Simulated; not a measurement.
def2 core potentials replace the inner electrons of In.

Species: C20H20In4 (charge 0, multiplicity 1).

The numbers are results of PBE0-D3(BJ)/def2-SVP, not measurements. No frequencies were computed at this level.

Input:
```yaml
crystal:
  periodic: [false, false, false]
  atoms:
    - { symbol: In, position_ang: [1.793086, -0.436715, 1.338371] }
    - { symbol: C, position_ang: [2.671683, 1.56539, 3.052312] }
    - { symbol: C, position_ang: [3.417637, 1.774061, 1.879315] }
    - { symbol: C, position_ang: [2.556767, 2.301945, 0.907141] }
    - { symbol: C, position_ang: [1.278845, 2.427858, 1.478805] }
    - { symbol: C, position_ang: [1.351619, 1.969175, 2.804986] }
    - { symbol: H, position_ang: [3.067812, 1.24603, 4.005714] }
    - { symbol: H, position_ang: [4.484217, 1.63614, 1.772166] }
    - { symbol: H, position_ang: [2.860383, 2.677523, -0.067193] }
    - { symbol: H, position_ang: [0.437085, 2.96382, 1.040938] }
    - { symbol: H, position_ang: [0.56125, 2.035808, 3.546371] }
    - { symbol: In, position_ang: [-0.713614, -1.850167, -1.285944] }
    - { symbol: C, position_ang: [1.54373, -3.282781, -2.289245] }
    - { symbol: C, position_ang: [1.110409, -2.49451, -3.369426] }
    - { symbol: C, position_ang: [1.495479, -1.170051, -3.120743] }
    - { symbol: C, position_ang: [2.166298, -1.136043, -1.886856] }
    - { symbol: C, position_ang: [2.190087, -2.443219, -1.372549] }
    - { symbol: H, position_ang: [1.471536, -4.358979, -2.219995] }
    - { symbol: H, position_ang: [0.653987, -2.86047, -4.277896] }
    - { symbol: H, position_ang: [1.405688, -0.344699, -3.821439] }
    - { symbol: H, position_ang: [2.740506, -0.294105, -1.500872] }
    - { symbol: H, position_ang: [2.73329, -2.770572, -0.489411] }
    - { symbol: In, position_ang: [0.424932, 1.634281, -1.653566] }
    - { symbol: C, position_ang: [-1.779088, 1.999001, -3.41156] }
    - { symbol: C, position_ang: [-2.089623, 0.729645, -2.904976] }
    - { symbol: C, position_ang: [-2.50659, 0.88285, -1.572205] }
    - { symbol: C, position_ang: [-2.448079, 2.250551, -1.256343] }
    - { symbol: C, position_ang: [-2.004613, 2.940357, -2.392314] }
    - { symbol: H, position_ang: [-1.513526, 2.224164, -4.434474] }
    - { symbol: H, position_ang: [-2.126349, -0.189067, -3.483625] }
    - { symbol: H, position_ang: [-2.982535, 0.11328, -0.964906] }
    - { symbol: H, position_ang: [-2.813593, 2.709291, -0.340831] }
    - { symbol: H, position_ang: [-1.935236, 4.014194, -2.493694] }
    - { symbol: In, position_ang: [-1.506694, 0.650643, 1.585372] }
    - { symbol: C, position_ang: [-2.962343, -1.436124, 2.743684] }
    - { symbol: C, position_ang: [-2.298948, -2.110662, 1.709382] }
    - { symbol: C, position_ang: [-0.932729, -2.170669, 2.034217] }
    - { symbol: C, position_ang: [-0.753382, -1.52456, 3.269055] }
    - { symbol: C, position_ang: [-2.006009, -1.070911, 3.707044] }
    - { symbol: H, position_ang: [-4.031313, -1.30002, 2.826666] }
    - { symbol: H, position_ang: [-2.78038, -2.618548, 0.876993] }
    - { symbol: H, position_ang: [-0.1844, -2.77639, 1.523644] }
    - { symbol: H, position_ang: [0.166727, -1.494834, 3.844658] }
    - { symbol: H, position_ang: [-2.214107, -0.611908, 4.663029] }
basis:
  gaussian: { orbitals: def2-svp }
hamiltonian:
  xc: pbe0
  dispersion: d3bj
relax:
  max_steps: 150
  f_tol: 0.02
scf:
  lower_state_search: light
```

Output:

```
[...]
5912 factors; integrals over basis functions are off by at most 4.0e-4 eV
mean field -41723.12638325 eV, -1533.2966136336 hartree, gradient 1.5e-5 eV, S^2 0.000000; 0 other end points of the search recorded, 0 dependent functions left out
reference -41723.12644660 eV, -1533.2966159617 hartree; 112, 112 occupied and 372, 372 virtual orbitals, 5912 factors
relax step   9: F+E_penalty+E_count = -41724.67667339 eV  Δ(F+E_penalty+E_count) = -1.793e-2 eV  max|allowed force component| = 8.285e-2 eV/Å  Δτ_max = 0.1165 Å  (32 SCF iters, accepted)
these checks for a lower state are left out or cut short: starts, cluster_reference, orbital_swaps, neighbouring_geometries, increment
5912 factors; integrals over basis functions are off by at most 4.0e-4 eV
mean field -41723.13588113 eV, -1533.2969626744 hartree, gradient 1.1e-5 eV, S^2 0.000000; 0 other end points of the search recorded, 0 dependent functions left out
reference -41723.13594391 eV, -1533.2969649814 hartree; 112, 112 occupied and 372, 372 virtual orbitals, 5912 factors
relax step  10: F+E_penalty+E_count = -41724.68492743 eV  Δ(F+E_penalty+E_count) = -8.254e-3 eV  max|allowed force component| = 1.033e-1 eV/Å  Δτ_max = 0.0970 Å  (32 SCF iters, accepted)
these checks for a lower state are left out or cut short: starts, cluster_reference, orbital_swaps, neighbouring_geometries, increment
5912 factors; integrals over basis functions are off by at most 4.0e-4 eV
mean field -41723.14924343 eV, -1533.2974537298 hartree, gradient 1.9e-5 eV, S^2 0.000000; 0 other end points of the search recorded, 0 dependent functions left out
reference -41723.14930584 eV, -1533.2974560233 hartree; 112, 112 occupied and 372, 372 virtual orbitals, 5912 factors
relax step  11: F+E_penalty+E_count = -41724.69125590 eV  Δ(F+E_penalty+E_count) = -6.328e-3 eV  max|allowed force component| = 8.320e-2 eV/Å  Δτ_max = 0.0713 Å  (32 SCF iters, accepted)
these checks for a lower state are left out or cut short: starts, cluster_reference, orbital_swaps, neighbouring_geometries, increment
5912 factors; integrals over basis functions are off by at most 4.0e-4 eV
mean field evaluation 96: about -41723.1601 eV, gradient 2.2e-5 eV
mean field -41723.16007989 eV, -1533.2978519625 hartree, gradient 2.2e-5 eV, S^2 0.000000; 0 other end points of the search recorded, 0 dependent functions left out
reference -41723.16014192 eV, -1533.2978542418 hartree; 112, 112 occupied and 372, 372 virtual orbitals, 5912 factors
relax step  12: F+E_penalty+E_count = -41724.69715287 eV  Δ(F+E_penalty+E_count) = -5.897e-3 eV  max|allowed force component| = 8.453e-2 eV/Å  Δτ_max = 0.0790 Å  (32 SCF iters, accepted)
these checks for a lower state are left out or cut short: starts, cluster_reference, orbital_swaps, neighbouring_geometries, increment
5912 factors; integrals over basis functions are off by at most 4.0e-4 eV
mean field -41723.17241112 eV, -1533.2983051265 hartree, gradient 2.5e-5 eV, S^2 0.000000; 0 other end points of the search recorded, 0 dependent functions left out
reference -41723.17247304 eV, -1533.2983074022 hartree; 112, 112 occupied and 372, 372 virtual orbitals, 5912 factors
relax step  13: F+E_penalty+E_count = -41724.70193364 eV  Δ(F+E_penalty+E_count) = -4.781e-3 eV  max|allowed force component| = 8.928e-2 eV/Å  Δτ_max = 0.0947 Å  (32 SCF iters, accepted)
these checks for a lower state are left out or cut short: starts, cluster_reference, orbital_swaps, neighbouring_geometries, increment
5912 factors; integrals over basis functions are off by at most 3.9e-4 eV
mean field -41723.17644292 eV, -1533.2984532924 hartree, gradient 2.3e-5 eV, S^2 0.000000; 0 other end points of the search recorded, 0 dependent functions left out
reference -41723.17650488 eV, -1533.2984555696 hartree; 112, 112 occupied and 372, 372 virtual orbitals, 5912 factors
relax step  14: F+E_penalty+E_count = -41724.70508989 eV  Δ(F+E_penalty+E_count) = -3.156e-3 eV  max|allowed force component| = 1.023e-1 eV/Å  Δτ_max = 0.0847 Å  (32 SCF iters, accepted)
these checks for a lower state are left out or cut short: starts, cluster_reference, orbital_swaps, neighbouring_geometries, increment
5912 factors; integrals over basis functions are off by at most 3.9e-4 eV
mean field -41723.17852502 eV, -1533.2985298082 hartree, gradient 1.7e-5 eV, S^2 0.000000; 0 other end points of the search recorded, 0 dependent functions left out
reference -41723.17858716 eV, -1533.2985320919 hartree; 112, 112 occupied and 372, 372 virtual orbitals, 5912 factors
relax step  15: F+E_penalty+E_count = -41724.70831081 eV  Δ(F+E_penalty+E_count) = -3.221e-3 eV  max|allowed force component| = 9.297e-2 eV/Å  Δτ_max = 0.0643 Å  (32 SCF iters, accepted)
these checks for a lower state are left out or cut short: starts, cluster_reference, orbital_swaps, neighbouring_geometries, increment
5912 factors; integrals over basis functions are off by at most 3.9e-4 eV
mean field -41723.17781252 eV, -1533.2985036243 hartree, gradient 2.3e-5 eV, S^2 0.000000; 0 other end points of the search recorded, 0 dependent functions left out
reference -41723.17787495 eV, -1533.2985059186 hartree; 112, 112 occupied and 372, 372 virtual orbitals, 5912 factors
relax step  16: F+E_penalty+E_count = -41724.71260801 eV  Δ(F+E_penalty+E_count) = -4.297e-3 eV  max|allowed force component| = 5.478e-2 eV/Å  Δτ_max = 0.1140 Å  (32 SCF iters, accepted)
these checks for a lower state are left out or cut short: starts, cluster_reference, orbital_swaps, neighbouring_geometries, increment
5912 factors; integrals over basis functions are off by at most 3.9e-4 eV
mean field evaluation 128: about -41723.1731 eV, gradient 2.8e-1 eV
mean field -41723.17338683 eV, -1533.2983409834 hartree, gradient 1.7e-5 eV, S^2 0.000000; 0 other end points of the search recorded, 0 dependent functions left out
reference -41723.17344937 eV, -1533.2983432814 hartree; 112, 112 occupied and 372, 372 virtual orbitals, 5912 factors
relax step  17: F+E_penalty+E_count = -41724.71394832 eV  Δ(F+E_penalty+E_count) = -1.340e-3 eV  max|allowed force component| = 4.274e-2 eV/Å  Δτ_max = 0.0712 Å  (32 SCF iters, accepted)
these checks for a lower state are left out or cut short: starts, cluster_reference, orbital_swaps, neighbouring_geometries, increment
5912 factors; integrals over basis functions are off by at most 3.9e-4 eV
mean field -41723.17722763 eV, -1533.2984821300 hartree, gradient 9.5e-6 eV, S^2 0.000000; 0 other end points of the search recorded, 0 dependent functions left out
reference -41723.17729016 eV, -1533.2984844279 hartree; 112, 112 occupied and 372, 372 virtual orbitals, 5912 factors
relax step  18: F+E_penalty+E_count = -41724.71510115 eV  Δ(F+E_penalty+E_count) = -1.153e-3 eV  max|allowed force component| = 1.796e-2 eV/Å  Δτ_max = 0.0227 Å  (28 SCF iters, accepted)
these checks for a lower state are left out or cut short: starts, cluster_reference, orbital_swaps, neighbouring_geometries, increment
5912 factors; integrals over basis functions are off by at most 3.9e-4 eV
mean field -41723.17907140 eV, -1533.2985498872 hartree, gradient 1.5e-5 eV, S^2 0.000000; 0 other end points of the search recorded, 0 dependent functions left out
reference -41723.17913397 eV, -1533.2985521868 hartree; 112, 112 occupied and 372, 372 virtual orbitals, 5912 factors
relax step  19: F+E_penalty+E_count = -41724.71542917 eV  Δ(F+E_penalty+E_count) = -3.280e-4 eV  max|allowed force component| = 7.233e-3 eV/Å  Δτ_max = 0.0202 Å  (33 SCF iters, accepted)
these checks for a lower state are left out or cut short: starts, cluster_reference, orbital_swaps, neighbouring_geometries, increment
5912 factors; integrals over basis functions are off by at most 3.9e-4 eV
mean field -41723.18024512 eV, -1533.2985930210 hartree, gradient 1.5e-5 eV, S^2 0.000000; 0 other end points of the search recorded, 0 dependent functions left out
reference -41723.18030777 eV, -1533.2985953234 hartree; 112, 112 occupied and 372, 372 virtual orbitals, 5912 factors
relax step  20: F+E_penalty+E_count = -41724.71569430 eV  Δ(F+E_penalty+E_count) = -2.651e-4 eV  max|allowed force component| = 1.206e-2 eV/Å  Δτ_max = 0.0404 Å  (33 SCF iters, accepted)
these checks for a lower state are left out or cut short: starts, cluster_reference, orbital_swaps, neighbouring_geometries, increment
5912 factors; integrals over basis functions are off by at most 3.9e-4 eV
mean field -41723.18136812 eV, -1533.2986342902 hartree, gradient 1.5e-5 eV, S^2 0.000000; 0 other end points of the search recorded, 0 dependent functions left out
reference -41723.18143082 eV, -1533.2986365944 hartree; 112, 112 occupied and 372, 372 virtual orbitals, 5912 factors
relax step  21: F+E_penalty+E_count = -41724.71582561 eV  Δ(F+E_penalty+E_count) = -1.313e-4 eV  max|allowed force component| = 1.071e-2 eV/Å  Δτ_max = 0.0256 Å  (33 SCF iters, accepted)
5912 factors; integrals over basis functions are off by at most 3.9e-4 eV
mean field evaluation 160: about -41723.0271 eV, gradient 2.8e-1 eV
mean field -41723.18136812 eV, -1533.2986342902 hartree, gradient 1.5e-5 eV, S^2 0.000000; 1 other end points of the search recorded, 0 dependent functions left out
reference -41723.18143082 eV, -1533.2986365944 hartree; 112, 112 occupied and 372, 372 virtual orbitals, 5912 factors
Total energy: -41724.71588831 eV, -1533.3550268673 hartree
Atom 0 at     1.948838     0.182571     1.250577 Å, force    -0.000463    -0.000705     0.000511 eV/Å
Atom 1 at     3.014989     1.435885     3.339291 Å, force    -0.000543     0.000592     0.005671 eV/Å
Atom 2 at     3.654166     1.983145     2.195633 Å, force    -0.004871     0.002985    -0.005486 eV/Å
Atom 3 at     2.686726     2.718504     1.462368 Å, force     0.008517    -0.003827     0.003201 eV/Å
Atom 4 at     1.451217     2.627427     2.154166 Å, force    -0.007438    -0.001245     0.007660 eV/Å
Atom 5 at     1.654189     1.835576     3.314271 Å, force     0.002205     0.002474    -0.010715 eV/Å
Atom 6 at     3.494355     0.841729     4.117484 Å, force    -0.002132     0.003400    -0.001547 eV/Å
Atom 7 at     4.709552     1.882184     1.942651 Å, force     0.001841     0.001217    -0.002292 eV/Å
Atom 8 at     2.867675     3.283569     0.547790 Å, force     0.002705    -0.001268     0.001303 eV/Å
Atom 9 at     0.518590     3.112724     1.864922 Å, force    -0.000180     0.000031     0.001490 eV/Å
Atom 10 at     0.903069     1.602356     4.069012 Å, force    -0.001298     0.000240    -0.000215 eV/Å
Atom 11 at     0.002394    -1.920753    -1.314988 Å, force     0.000125     0.002146    -0.001049 eV/Å
Atom 12 at     1.638323    -3.534726    -2.645949 Å, force     0.002217     0.004691     0.004382 eV/Å
Atom 13 at     0.905303    -2.839696    -3.643776 Å, force     0.000149     0.001649    -0.003843 eV/Å
Atom 14 at     1.292528    -1.475796    -3.601771 Å, force    -0.003155    -0.000071     0.005335 eV/Å
Atom 15 at     2.262437    -1.326640    -2.576704 Å, force     0.001729     0.002061    -0.005110 eV/Å
Atom 16 at     2.476460    -2.598790    -1.985819 Å, force    -0.004741    -0.006054     0.002263 eV/Å
Atom 17 at     1.589059    -4.604770    -2.444117 Å, force     0.001530    -0.000230     0.000653 eV/Å
Atom 18 at     0.195359    -3.283213    -4.341952 Å, force     0.000684     0.000457    -0.000786 eV/Å
Atom 19 at     0.932632    -0.685941    -4.261328 Å, force    -0.001520    -0.001467     0.001257 eV/Å
Atom 20 at     2.781220    -0.403792    -2.315490 Å, force     0.000105    -0.000373    -0.001180 eV/Å
Atom 21 at     3.185681    -2.823124    -1.188799 Å, force    -0.001490    -0.001610    -0.001382 eV/Å
Atom 22 at    -0.285136     1.712310    -1.552175 Å, force    -0.000334    -0.002262    -0.000686 eV/Å
Atom 23 at    -1.636747     2.298525    -3.768675 Å, force    -0.000787    -0.002228    -0.003178 eV/Å
Atom 24 at    -1.988187     0.960303    -3.456299 Å, force     0.003925     0.000504     0.004540 eV/Å
Atom 25 at    -2.738191     0.973587    -2.251691 Å, force    -0.002526    -0.002258    -0.004560 eV/Å
Atom 26 at    -2.852155     2.320403    -1.819896 Å, force     0.004964     0.005825     0.000502 eV/Å
Atom 27 at    -2.172166     3.139962    -2.758054 Å, force    -0.001118    -0.003763     0.005198 eV/Å
Atom 28 at    -1.082604     2.627118    -4.647960 Å, force    -0.000896    -0.000588    -0.000336 eV/Å
Atom 29 at    -1.751600     0.078842    -4.052511 Å, force     0.001603     0.001648     0.000737 eV/Å
Atom 30 at    -3.182653     0.105150    -1.764567 Å, force    -0.000318     0.000222    -0.001218 eV/Å
Atom 31 at    -3.396291     2.666874    -0.941006 Å, force     0.001290     0.001264    -0.002004 eV/Å
Atom 32 at    -2.100485     4.227151    -2.725824 Å, force    -0.001331     0.000359     0.000894 eV/Å
Atom 33 at    -1.665671     0.026459     1.617766 Å, force     0.000511     0.000702     0.000370 eV/Å
Atom 34 at    -3.129202    -1.593903     3.126384 Å, force     0.004098    -0.003251    -0.005440 eV/Å
Atom 35 at    -2.313030    -2.441398     2.332682 Å, force    -0.007964     0.003776     0.003751 eV/Å
Atom 36 at    -0.967832    -2.269717     2.750168 Å, force     0.008964     0.002728     0.006028 eV/Å
Atom 37 at    -0.951892    -1.315975     3.800995 Å, force    -0.003217    -0.004508    -0.010043 eV/Å
Atom 38 at    -2.287123    -0.896918     4.032559 Å, force     0.000362     0.000320     0.005585 eV/Å
Atom 39 at    -4.214939    -1.515011     3.071858 Å, force    -0.002382    -0.001367    -0.001619 eV/Å
Atom 40 at    -2.660817    -3.129698     1.562098 Å, force    -0.002330     0.001670     0.001850 eV/Å
Atom 41 at    -0.102808    -2.805318     2.357963 Å, force     0.000683     0.000236     0.001400 eV/Å
Atom 42 at    -0.071458    -0.987402     4.353345 Å, force     0.001148    -0.000432    -0.000494 eV/Å
Atom 43 at    -2.613873    -0.189771     4.795169 Å, force     0.001678    -0.003686    -0.001398 eV/Å
Dipole moment:     0.000460     0.000345     0.003705 e Å
```

Cost: very roughly 110 core-minutes.
